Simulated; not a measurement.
Values are calculated unless marked as measured or tabulated.
Minus the highest occupied eigenvalue as an estimate of the ionisation energy, Pa20+ to Pa39+. The LB94 potential has the -1/r tail that LDA and GGA lack but no energy functional. Code: a radial shooting solver on a logarithmic mesh with Libxc functionals. Model: scalar-relativistic Kohn-Sham, LB94 model potential, spin-polarised, spherical densities, finite nucleus; open shells are filled with parallel spins first (spin-orbit coupling, left out, can overturn this in heavy ions); Fermi nuclear charge, rms radius 5.6995 fm.

\begin{tabular}{lrrrrrr}
species & configuration & HOMO & -e(HOMO) (eV) & <r> (bohr) & IE, NIST (eV) & kind \\ \hline
Pa20+ & [Xe] 4f14 5d3 & 5d up & 487.65 & 0.803 & 488 & theory \\
Pa21+ & [Xe] 4f14 5d2 & 5d up & 516.42 & 0.794 & 518 & theory \\
Pa22+ & [Xe] 4f14 5d1 & 5d up & 545.70 & 0.785 & 546 & theory \\
Pa23+ & [Xe] 4f14 & 5p & 695.40 & 0.708 & 690 & theory \\
Pa24+ & [Kr] 4d10 4f14 5s2 5p5 & 5p down & 728.10 & 0.701 & 720 & theory \\
Pa25+ & [Kr] 4d10 4f14 5s2 5p4 & 5p down & 761.37 & 0.695 & 760 & theory \\
Pa26+ & [Kr] 4d10 4f14 5s2 5p3 & 5p up & 796.22 & 0.692 & 790 & theory \\
Pa27+ & [Kr] 4d10 4f14 5s2 5p2 & 5p up & 829.97 & 0.686 & 880 & theory \\
Pa28+ & [Kr] 4d10 4f14 5s2 5p1 & 5p up & 864.24 & 0.680 & 920 & theory \\
Pa29+ & [Kr] 4d10 4f14 5s2 & 5s & 1017.1 & 0.624 & 1020 & theory \\
Pa30+ & [Kr] 4d10 4f14 5s1 & 5s up & 1055.2 & 0.620 & 1060 & theory \\
Pa31+ & [Kr] 4d10 4f14 & 4f & 1222.1 & 0.347 & 1150 & theory \\
Pa32+ & [Kr] 4d10 4f13 & 4f down & 1283.5 & 0.343 & 1220 & theory \\
Pa33+ & [Kr] 4d10 4f12 & 4f down & 1345.9 & 0.339 & 1300 & theory \\
Pa34+ & [Kr] 4d10 4f11 & 4f down & 1409.4 & 0.335 & 1370 & theory \\
Pa35+ & [Kr] 4d10 4f10 & 4f down & 1473.9 & 0.331 & 1450 & theory \\
Pa36+ & [Kr] 4d10 4f9 & 4f down & 1539.4 & 0.328 & 1520 & theory \\
Pa37+ & [Kr] 4d10 4f8 & 4f down & 1605.9 & 0.325 & 1600 & theory \\
Pa38+ & [Kr] 4d10 4f7 & 4f up & 1685.5 & 0.321 & 1670 & theory \\
Pa39+ & [Kr] 4d10 4f6 & 4f up & 1754.7 & 0.318 & 1760 & theory \\
\end{tabular}

Reference values: NIST Atomic Spectra Database (exp. = measured, semi-emp. = semi-empirical, theory = theoretical value adopted there). Open shells are spherical and high-spin; term and fine-structure splittings are not resolved. Spin-orbit splitting is averaged out at the scalar-relativistic level.

Time and hardware: 20 timed runs behind this took 0.21 to 0.29 s of wall time each (median 0.25 s), on one thread (processor not recorded).
